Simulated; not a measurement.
Pd(dmpe)H2 (C6H18P2Pd), relaxed as a triplet with UKS PBE0-D4/def2-SVP, starting from the PBE0-D4/def2-SVP geometry of the neutral singlet. Force threshold 0.03 eV/Å.

In the def2 sets Pd takes a core potential; there is no spin–orbit coupling. At PBE0-D4/def2-SVP a singlet of charge 0 lies 2.35 eV below the triplet, each at its own geometry.

Start:

Cartesian coordinates in Å:
```
Pd 0.763 -1.702 -0.616
P 1.314 -0.058 0.923
C 0.971 -0.478 2.674
C 2.958 0.738 1.019
C 0.181 1.389 0.615
C -1.212 0.908 0.218
P -1.103 -0.413 -1.093
C -1.006 0.561 -2.644
C -2.810 -1.069 -1.140
H 1.102 0.388 3.342
H 1.651 -1.286 2.981
H -0.056 -0.860 2.764
H 2.977 1.568 1.744
H 3.237 1.113 0.024
H 3.699 -0.020 1.312
H 0.636 1.965 -0.210
H 0.147 2.058 1.491
H -1.853 1.742 -0.113
H -1.716 0.441 1.081
H -1.844 1.270 -2.741
H -0.054 1.110 -2.673
H -1.012 -0.135 -3.496
H -3.558 -0.272 -1.276
H -2.887 -1.788 -1.968
H -3.015 -1.610 -0.206
H 0.471 -2.911 -1.603
H 2.021 -2.648 -0.408
```

(1) Estimate the energy that the relaxation releases and the steps that it takes.

(2) Does the start keep its bonding and symmetry?

(3) Predict the relaxed structure.

Answers

(1) 1.50 eV, in 16 steps; 6.1 min on 6 threads of Intel Xeon on a shared host. The force fell under the threshold at step 14, but the optimiser went on. No frequencies were taken in this run, so the end may be a saddle point.

(2) By distances, no bond broke or formed. The bond that changes most is Pd1–H26, from 1.59 to 1.67 Å (atoms count from 1). A close non-bonded pair moves further: H26–H27, from 1.97 to 3.23 Å. Point group C2 at the start, C2 at the end, both within 0.05 Å.

(3) 
```xyz
27

Pd    0.784   -1.748   -0.634
P     1.335   -0.113    0.931
C     1.047   -0.447    2.706
C     2.997    0.655    0.928
C     0.211    1.325    0.585
C    -1.182    0.839    0.199
P    -1.083   -0.449   -1.135
C    -1.090    0.542   -2.671
C    -2.759   -1.186   -1.121
H     1.238    0.438    3.334
H     1.704   -1.273    3.014
H     0.011   -0.788    2.842
H     3.056    1.517    1.612
H     3.242    0.974   -0.095
H     3.736   -0.101    1.233
H     0.670    1.881   -0.250
H     0.177    2.008    1.450
H    -1.830    1.675   -0.116
H    -1.673    0.355    1.061
H    -1.972    1.199   -2.741
H    -0.170    1.143   -2.713
H    -1.067   -0.147   -3.528
H    -3.548   -0.422   -1.216
H    -2.840   -1.896   -1.956
H    -2.895   -1.747   -0.185
H     1.198   -1.479   -2.230
H     0.704   -2.754    0.698
```
Bond lengths: 6 × C–P 1.83 to 1.86 Å; 2 × P–Pd 2.33 Å; 1 × C–C 1.53 Å; 16 × C–H 1.10 Å; 2 × H–Pd 1.67 Å.
